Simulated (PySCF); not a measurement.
## Peak assignment

Atom-mapped SMILES (the numbers label the heavy atoms): `[CH3:1][SiH2:2][Si@H:3]([F:4])[c:5]1[cH:6][cH:7][n:8][cH:9][cH:10]1`. Hydrogens are named by the atom that carries them. Ha(Si2) is pro-R; Hb(Si2) is pro-S.

- shieldings: GIAO PBE0/pcSseg-1
- geometry from GFN2-xTB
- program: PySCF 2.14.0 with density-fitted response routines
- single conformer, non-relativistic, isolated molecule, equivalent nuclei averaged

Referencing at the same level of theory: TMS for $^{13}$C, $^{1}$H.

Question: Assign these signals to the numbered atoms. $^{13}$C{$^{1}$H} NMR (computed): δ 155.2, 150.1, 131.6, -10.9.

Answer: 
155.2 → C7/C9, aromatic CH next to a ring nitrogen: the adjacent pyridine-type nitrogen withdraws density from it
150.1 → C5, substituted aromatic carbon
131.6 → C6/C10, aromatic CH: the aromatic region
-10.9 → C1, methyl carbon bonded to Si: an electropositive neighbour leaves it electron-rich and shielded

Question: Assign these signals to the numbered atoms. $^{1}$H NMR (500 MHz, computed): δ 9.04 (d, 2H), 7.44 (m, 2H), 6.15 (m, 1H), 4.07 (m, 1H), 4.07 (m, 1H), -0.05 (m, 3H).

Answer: 
```tsv
δ (ppm)	atoms	environment	reason
9.04	H(C7)/H(C9)	hydrogen on an aromatic CH next to a ring nitrogen	ring current plus the neighbouring ring nitrogen
7.44	H(C6)/H(C10)	hydrogen on an aromatic CH	aromatic region
6.15	H(Si3)	hydrogen on a silicon bonded to C, F, Si	–
4.07	Ha(Si2)	hydrogen on a silicon bonded to C, Si	–
4.07	Hb(Si2)	hydrogen on a silicon bonded to C, Si	–
-0.05	H(C1)	hydrogen on a methyl carbon bonded to Si	an electropositive neighbour shields it, as in TMS itself
```

Ha(Si2) and Hb(Si2) lie closer than the usual error of such a calculation, so a measured spectrum could show them in the other order.

Splittings by $^{19}$F in the carbon and heteronuclear signals aren't shown, as no couplings were computed. Shifts are as computed. Against solution values, carbons near 30 ppm lie about +3 ppm off and those near 130 ppm about +5 ppm. Of 1211 compounds with measured shifts, 218 miss one by over three times the rms of a fit or turn the order of signals round; such compounds aren't used in these exercises. No couplings were computed; multiplicities are counted from neighbouring protons, with m where these are inequivalent, close in shift, in a saturated or five-membered ring or joined by F or P, and br s for small geminal =CH2 splittings.

Timing: the PBE0/pcSseg-1 NMR shielding run behind this (20 atoms in its input) took 1.9 min on one thread of Arm Neoverse N1, with a peak memory of 1.1 GiB. The host was shared with other jobs, which can slow a run.
